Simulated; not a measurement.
`O[SiH2]C[SiH2]Cl` + `O[SiH](F)F` → `F[SiH](F)O[SiH2]Cl` + `C[SiH2]O`  (ligand exchange at the Si–C bond)

Computed with an electronic-structure code on PBE0-D4/def2-TZVP structures; ΔE is electronic, products minus reactants. CCSD(T)/CBS adds triple-zeta CCSD(T) − MP2 to the extrapolated MP2 energy (def2 sets, frozen cores). This one scheme is used for every species. DFT in def2-TZVPP. Each species was taken in one conformer, which may not be the lowest.

`O[SiH2]C[SiH2]Cl`:

```xyz
12

O     1.190   -1.648    0.746
Si    0.385   -1.295   -0.651
C    -0.107    0.507   -0.727
Si   -0.751    1.169    0.885
Cl   -1.572    3.043    0.603
H     2.100   -1.363    0.834
H     1.216   -1.635   -1.839
H    -0.833   -2.140   -0.623
H    -0.887    0.615   -1.490
H     0.742    1.121   -1.046
H    -1.822    0.303    1.433
H     0.339    1.323    1.875
```

`O[SiH](F)F`:

Cartesian coordinates in Å:
```
O -1.161 0.420 0.310
Si 0.329 0.060 -0.194
F 0.353 -1.320 -0.971
F 1.319 -0.124 1.029
H -1.640 -0.172 0.892
H 0.799 1.137 -1.065
```

`F[SiH](F)O[SiH2]Cl`:

Cartesian coordinates in Å:
```
F -1.666 1.572 -0.533
Si -0.947 0.332 -1.198
F -2.072 -0.630 -1.743
O -0.104 -0.468 -0.087
Si 0.891 -0.503 1.203
Cl 2.321 0.948 1.006
H -0.112 0.790 -2.311
H 1.563 -1.816 1.229
H 0.126 -0.225 2.434
```

`C[SiH2]O`:

```xyz
9

C     0.251   -0.853    0.765
Si    0.005    0.242   -0.722
O    -1.093    1.446   -0.450
H     0.948   -1.662    0.528
H    -0.694   -1.301    1.082
H     0.664   -0.294    1.609
H    -0.553   -0.536   -1.856
H     1.322    0.819   -1.120
H    -0.850    2.139    0.164
```

| level | ΔE (kJ/mol) |
| --- | --- |
| PBE | -92.8 |
| r2SCAN | -103.8 |

What does CCSD(T)/CBS give? (Best estimate.)

Computed: -104.3 kJ/mol. The listed levels differ from it by 11.5, 0.5 kJ/mol.

Largest T1 diagnostic among the species: 0.011.

From PBE to PBE0 (25 % exact exchange), in def2-TZVPP and without D4, ΔE moves by −4.2 kJ/mol. In def2-TZVPP, CCSD(T) changes the Hartree–Fock value by +23.6 kJ/mol (the triples alone add +3.5 kJ/mol) and MP2 changes it by +24.4 kJ/mol.

CCSD(T)/CBS has its own doubt, a few kJ/mol and more with outer-core shells, so smaller differences from it don't rank the levels.

Wall-clock times of runs on species here (6 to 12 atoms): PBE0-D4/def2-TZVPP single point (4 runs), 2.1 to 5.5 s each; PBE0-D4/def2-TZVP relaxation (4 runs), 17 s to 2.7 min each; CCSD(T)/def2-TZVPP single point (4 runs), 24 s to 4.1 min each; PBE0-D4/def2-TZVP vibrational analysis (3 runs), 49 s to 2.5 min each. They ran on 2 to 4 threads of Arm Neoverse V2 or Intel Xeon Platinum 8175M (where recorded). Some hosts were shared, and the program was a development build.
